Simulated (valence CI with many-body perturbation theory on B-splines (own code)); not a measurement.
# Ra56+: calculated level list

Level of theory: relativistic CI+MBPT: four valence electrons over a frozen Dirac-Fock core [Ar] 3d10, a basis of 11 s, 11 p, 9 d, 7 f, 5 g, 2 h, 1 i functions for each j, with the one-electron correlation potential Σ1, the two-electron term Σ2, the three-electron term Σ3, Breit, model QED; selected CI, second order for the rest (own B-spline code, finite nucleus).

The last digits are not significant, and no measured levels were compared; by estimate large intervals hold to a few tenths of a per cent, small ones and those within an open d or f shell to about a per cent.

Levels 46 to 72 of 72, with energies above the lowest level, (4s^2 4p1/2^2) J=0. "Leading %" is the weight of the configuration and term that name the level; weights of strongly mixed levels are sums over their largest components and can fall short. In the jj column 3d3/2^4 stands for four electrons in 3d with j = 3/2. Lifetimes count E1, E2, E3, M1 and M2 decay at the calculated energies, and are blank where another channel may lead or the interval is too uncertain; long ones can be off by a factor of two.

```
No.  Configuration  Term  J  E (Ry)  Leading %  Lifetime      g                   Leading jj
 46        4s4p²4d    ³G  3  61.652         42    314 fs  0.967  4s 4p1/2 4p3/2 4d3/2 (96 %)
 47        4s4p²4d    ³D  1  62.720         46    155 fs  0.969  4s 4p1/2 4p3/2 4d3/2 (92 %)
 48        4s4p²4d    ⁵D  4  62.789         47   73.3 ps  1.389  4s 4p1/2 4p3/2 4d5/2 (99 %)
 49        4s4p²4d    ³P  0  63.056         73    168 fs         4s 4p1/2 4p3/2 4d3/2 (85 %)
 50        4s4p²4d    ³F  2  63.070         34    144 fs  0.985  4s 4p1/2 4p3/2 4d3/2 (89 %)
 51        4s4p²4f   ³F°  2  63.400         43   1.47 ps  0.637      4s 4p1/2^2 4f5/2 (99 %)
 52        4s4p²4f   ³F°  3  63.488         29   1.97 ps  1.066      4s 4p1/2^2 4f5/2 (96 %)
 53        4s4p²4d    ³G  5  63.756         61   38.7 ps  1.270  4s 4p1/2 4p3/2 4d5/2 (98 %)
 54        4s4p²4d    ³P  2  63.832         37   1.21 ps  1.377  4s 4p1/2 4p3/2 4d5/2 (97 %)
 55          4s4p³   ³P°  2  64.037         50    427 fs  1.450            4s 4p3/2^3 (97 %)
 56        4s4p²4d    ³F  3  64.359         42   1.09 ps  1.257  4s 4p1/2 4p3/2 4d5/2 (95 %)
 57        4s4p²4f   ³F°  4  64.647         37   2.92 ps  1.258      4s 4p1/2^2 4f7/2 (98 %)
 58        4s4p²4d    ³D  3  64.776         61    803 fs  1.301  4s 4p1/2 4p3/2 4d5/2 (95 %)
 59        4s4p²4d    ³P  1  64.814         40    968 fs  1.166  4s 4p1/2 4p3/2 4d5/2 (89 %)
 60        4s4p²4f   ³G°  3  64.964         26   2.62 ps  1.007      4s 4p1/2^2 4f7/2 (96 %)
 61        4s4p²4d    ¹G  4  64.997         42   1.43 ps  1.156  4s 4p1/2 4p3/2 4d5/2 (93 %)
 62        4s4p²4d    ¹D  2  65.039         35    956 fs  1.106  4s 4p1/2 4p3/2 4d5/2 (91 %)
 63        4s4p²4d    ³D  3  65.458         41    362 fs  1.235  4s 4p1/2 4p3/2 4d5/2 (96 %)
 64          4s4p³   ¹P°  1  65.481         37    195 fs  1.187            4s 4p3/2^3 (98 %)
 65        4s4p²4d    ³F  4  65.596         53    500 fs  1.165  4s 4p1/2 4p3/2 4d5/2 (94 %)
 66        4s4p²4d    ³D  1  65.690         41    681 fs  0.899  4s 4p1/2 4p3/2 4d5/2 (96 %)
 67        4s4p²4d    ³P  1  66.248         30    565 fs  1.353  4s 4p1/2 4p3/2 4d5/2 (96 %)
 68        4s4p²4d    ³P  0  66.309         48    665 fs         4s 4p1/2 4p3/2 4d5/2 (91 %)
 69        4s4p²4d    ³D  2  66.365         42    404 fs  1.162  4s 4p1/2 4p3/2 4d5/2 (94 %)
 70        4s4p²4d    ¹F  3  66.485         43    356 fs  1.061  4s 4p1/2 4p3/2 4d5/2 (94 %)
 71        4s4p²4d    ³P  2  66.681         41    286 fs  1.175  4s 4p1/2 4p3/2 4d5/2 (93 %)
 72         4s²4d²    ³F  2  67.384         64    115 fs  0.792          4s^2 4d3/2^2 (89 %)
```

Time and hardware: the calculation behind this took 6.2 min of wall time on one thread of Intel Xeon Platinum 8259CL (Skylake/Cascade Lake). The host was shared, so the time is rough.
